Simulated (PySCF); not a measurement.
Computed with TPSSh-D3(BJ)/def2-TZVP // TPSS-D3(BJ)/def2-SVP run with PySCF. Gas-phase values, no solvent. One relaxed conformer stands for a flexible species; it need not be the lowest. 

Reference species: [Ta(OH)3(CH3)2] (neutral, multiplicity 1).

- HOMO = -6.46 eV
- HOMO–LUMO gap = 5.45 eV
- LUMO = -1.01 eV
- mean distance from the central atom to its bonded neighbours = 2.033 Å

After one change: the HOMO falls by 1.17 eV; the HOMO–LUMO gap goes up by 0.83 eV; the LUMO falls by 0.34 eV; the mean distance from the central atom to its bonded neighbours falls by 0.095 Å.

Q: Name the change that produced these shifts. The new species is one of these.
A. [Ta(OH)5]
B. [Ta(OH)(CH3)4]
C. [Ta(OH)2(CH3)3]

A: A, [Ta(OH)5]
